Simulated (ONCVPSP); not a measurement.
Varying the ONCV potential for At (Z = 85)

Base potential:

ONCVPSP 4.0.1 input, shortened (lines: element, Z, core and valence counts, functional; n l f; lmax; l rc ep ncon nbas qcut; lloc lpopt rc5 dvloc0; l nproj debl; icmod fcfact rcfact), PBEsol, fully relativistic:

```
  At 85.00   10    5  -116133      upf
    1    0    2.00
    2    0    2.00
    2    1    6.00
    3    0    2.00
    3    1    6.00
    3    2   10.00
    4    0    2.00
    4    1    6.00
    4    2   10.00
    4    3   14.00
    5    0    2.00
    5    1    6.00
    5    2   10.00
    6    0    1.00
    6    1    6.00
    2
    0    1.35    0.00    4    7   11.70
    1    1.70    0.00    4    8    8.00
    2    1.30    0.00    5    9   13.50
    4    5    0.90    0.00
    0    2    1.70
    1    2    3.20
    2    1    1.20
    2    0.20    1.00
```

Open shells are filled in proportion to 2j + 1.

All-electron outer shells of the reference configuration (PBEsol, scalar-relativistic, ld1.x):

| shell | level (eV) | outermost node (bohr) | outermost maximum (bohr) |
| --- | --- | --- | --- |
| 4d | -490.20 | 0.18 | 0.37 |
| 4f | -196.24 | – | 0.33 |
| 5s | -188.21 | 0.43 | 0.74 |
| 5p | -118.44 | 0.46 | 0.81 |
| 5d | -41.14 | 0.49 | 0.97 |
| 6s | -20.38 | 0.93 | 1.70 |
| 6p | -7.31 | 1.07 | 2.16 |

Cutoffs, loose and tight: the cutoffs (Ha) at which the residual kinetic energy of the hardest occupied pseudo-wave falls to 1 and 0.1 mHa per electron. They do not see the model core or the augmentation charge, which bear on the density cutoff. Test errors are all-electron minus pseudo excitation energies from the reference, over the configurations 5s2 5p6 5d10 6s2 6p5; 5s2 5p6 5d10 6s2 6p4; 5s2 5p6 5d10 6s2 6p3; 5s2 5p6 5d9 6s2 6p5. A dash means not determined; rows that change the core or the reference have their own tests.

```json
{"change": "base", "outcome": "generated", "cutoff, loose": "57 Ha", "cutoff, tight": "70 Ha", "bound ghosts": "none", "GHOST(+) flags above zero": "s, p3/2", "largest test error (meV)": "+4.1"}
```

What comes out with this change to the base: core correction Teter function fitted to the true core (icmod 2), fcfact 0.78?

outcome: generated; cutoff, loose: 57 Ha; cutoff, tight: 70 Ha; bound ghosts: none; GHOST(+) flags above zero: s, p3/2; largest test error (meV): +6.3.

What comes out with this change to the base: d: qcut 11.2?

outcome: generated; cutoff, loose: 45 Ha; cutoff, tight: 54 Ha; bound ghosts: none; GHOST(+) flags above zero: s, p3/2; largest test error (meV): +4.3.

What comes out with this change to the base: reference 5s2 5p6 5d10 6s2 6p5?

outcome: generated; cutoff, loose: 57 Ha; cutoff, tight: 70 Ha; bound ghosts: none; GHOST(+) flags above zero: s, p3/2; largest test error (meV): +9.9.

Time and hardware: 4 timed runs behind this took 4.9 to 5 s of wall time each, on one thread (processor not recorded).
